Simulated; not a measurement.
Reactions of C2H5BO (`BCC=O`).

Gas-phase electronic energies from the program, PBE0-D4/def2-TZVP geometries. CCSD(T)/CBS is the MP2 limit (def2-TZVPP, def2-QZVPP) plus CCSD(T) − MP2 in def2-TZVPP, frozen cores. This one scheme is used for every species. For Ge outer-core shells are correlated without core-valence functions, which leaves a few kJ/mol of doubt a bond. Scalar relativity is left out up to krypton. Each species was taken in one conformer, which may not be the lowest. Close contacts that the SMILES don't draw, and that count in the energies: O···B 1.67 Å in `BC(O)CC`.

**Question.** Order these by ΔE at CCSD(T)/CBS, lowest first. (Best estimate.)
A. `BCC=O` + H₂S → `BCS` + `C=O`
B. `BCC=O` + `BC(O)CC` → `BCC(B)O` + `CCC=O`
C. `BCC=O` → `OC1BC1`
D. `BCC=O` + `OC(F)(F)F` → `O=COC(F)(F)F` + `BC`
E. `BCC=O` + `O[CH2][GeH3]` → `BO[CH2][GeH3]` + `CC=O`
F. `BCC=O` → `B/C=C/O`

**Answer.** E (-1.50 eV), F (-0.11 eV), D (-0.02 eV), B (+0.23 eV), A (+0.57 eV), C (+1.18 eV).

Largest T1 diagnostic: 0.015, for `C=O`.

Wall times of runs on species here: PBE0-D4/def2-TZVP vibrational analysis (11 runs), 2.9 s to 1.7 min each. They ran on 2 to 4 threads of various AMD EPYC and Arm Neoverse processors (where recorded). Some shared hosts; development build.
